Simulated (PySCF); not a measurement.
Isomers of C10H11N, mass 145.089 u with the commonest isotopes. Method used: PBE0/pcSseg-1 in PySCF (dipole) on a GFN2-xTB geometry, gas phase. One conformer each, none proved a minimum here; rigid rotors.

Question: Order these by radius of gyration √(Σ m r²/M), smallest first.
A. `[CH2:1]=[CH:2][C:3](=[CH2:4])[CH2:5][c:6]1[cH:7][cH:8][cH:9][cH:10][n:11]1` with C1–C2–C3–C4 180°, C2–C3–C5–C6 68°, C3–C5–C6–C7 59°
B. `[CH2:1]=[C:2]([CH3:3])/[CH:4]=[CH:5]\[c:6]1[cH:7][cH:8][cH:9][cH:10][n:11]1` with C1–C2–C4–C5 -160°, C4–C5–C6–C7 52°
C. `[CH:1]#[C:2]/[C:3]([CH3:4])=[CH:5]/[CH2:6][n:7]1[cH:8][cH:9][cH:10][cH:11]1` with C3–C5–C6–N7 179°, C5–C6–N7–C8 -88°

Answer: A (2.349 Å), B (2.437 Å), C (2.827 Å).

Question: Order these by rotational constant A, largest first.
A. `[CH2:1]=[CH:2][C:3](=[CH2:4])[CH2:5][c:6]1[cH:7][cH:8][cH:9][cH:10][n:11]1` with C1–C2–C3–C4 180°, C2–C3–C5–C6 68°, C3–C5–C6–C7 59°
B. `[CH:1]#[C:2]/[C:3]([CH3:4])=[CH:5]/[CH2:6][n:7]1[cH:8][cH:9][cH:10][cH:11]1` with C3–C5–C6–N7 179°, C5–C6–N7–C8 -88°
C. `[CH2:1]=[C:2]([CH3:3])/[CH:4]=[CH:5]\[c:6]1[cH:7][cH:8][cH:9][cH:10][n:11]1` with C1–C2–C4–C5 -160°, C4–C5–C6–C7 52°

Answer: B (2841 MHz), C (2548 MHz), A (2091 MHz).

Question: Order these by rotational constant C, largest first.
A. `[CH2:1]=[CH:2][C:3](=[CH2:4])[CH2:5][c:6]1[cH:7][cH:8][cH:9][cH:10][n:11]1` with C1–C2–C3–C4 180°, C2–C3–C5–C6 68°, C3–C5–C6–C7 59°
B. `[CH:1]#[C:2]/[C:3]([CH3:4])=[CH:5]/[CH2:6][n:7]1[cH:8][cH:9][cH:10][cH:11]1` with C3–C5–C6–N7 179°, C5–C6–N7–C8 -88°
C. `[CH2:1]=[C:2]([CH3:3])/[CH:4]=[CH:5]\[c:6]1[cH:7][cH:8][cH:9][cH:10][n:11]1` with C1–C2–C4–C5 -160°, C4–C5–C6–C7 52°

Answer: A (692.9 MHz), C (630.5 MHz), B (458.4 MHz).

| SMILES | point group | Ia (u·Å²) | Ib (u·Å²) | Ic (u·Å²) | κ | μa (D) | μb (D) | μc (D) |
| --- | --- | --- | --- | --- | --- | --- | --- | --- |
| C=CC(=C)Cc1ccccn1 | C1 | 241.71 | 629.80 | 729.40 | -0.84 | 0.78 | 1.41 | 1.11 |
| C=C(C)/C=C\c1ccccn1 | C1 | 198.36 | 723.24 | 801.58 | -0.93 | 0.26 | 2.01 | 0.75 |
| C#C/C(C)=C/Cn1cccc1 | near Cs | 177.86 | 1038.12 | 1102.50 | -0.98 | 1.53 | 1.47 | 0.00 |

Run times: 3 timed runs behind this (PBE0/pcSseg-1 NMR shielding; inputs of 22 atoms) took 54 to 65 s of wall time each, on one thread of Arm Neoverse V1 or Arm Neoverse V2 (where recorded). Some hosts were shared with other jobs.
